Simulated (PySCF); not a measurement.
Mapped SMILES: `[CH3:1][c:2]1[cH:3][cH:4][cH:5][c:6]([SiH3:7])[p:8]1` (H(Xn): hydrogen on atom n).

Relativity neglected, isolated molecule, one computed conformer, rapidly exchanging positions averaged. GFN2-xTB geometry; shieldings: GIAO PBE0/pcSseg-1; PySCF.

Referencing at the same level of theory: TMS for ¹³C, ¹H, ²⁹Si; H3PO4 for ³¹P.

```tsv
atoms	nucleus	count	Hirshfeld charge	δ (ppm)
C2	¹³C	1	-0.04	?
H(C1)	¹H	3	0.05	2.93
H(C3)	¹H	1	0.05	?
C4	¹³C	1	-0.04	133.2
C3	¹³C	1	-0.04	139.3
C1	¹³C	1	-0.12	27.7
H(C5)	¹H	1	0.04	8.28
Si7	²⁹Si	1	0.30	-63.3
C6	¹³C	1	-0.15	171.4
C5	¹³C	1	-0.05	?
H(C4)	¹H	1	0.05	7.73
P8	³¹P	1	0.08	262.3
H(Si7)	¹H	3	-0.08	?
```

Q: Estimate the values marked ?.

A: 
- C2: 181.7 ppm, substituted aromatic carbon
- C5: 143.1 ppm, aromatic CH
- H(C3): 8.04 ppm, hydrogen on an aromatic CH; ring-current deshielding
- H(Si7): 4.76 ppm, hydrogen on a silicon bonded to C

Shifts are as computed. Against solution values, carbons near 30 ppm lie about +3 ppm off and those near 130 ppm about +5 ppm. Of 1211 compounds with measured shifts, 218 miss one by over three times the rms of a fit or turn the order of signals round; such compounds aren't used in these exercises. Experimental scales use liquid or dissolved standards, which lie at an offset from isolated H3PO4.

Timing: the PBE0/pcSseg-1 NMR shielding run behind this (17 atoms in its input) took 80 s of wall time on one thread (processor not recorded).
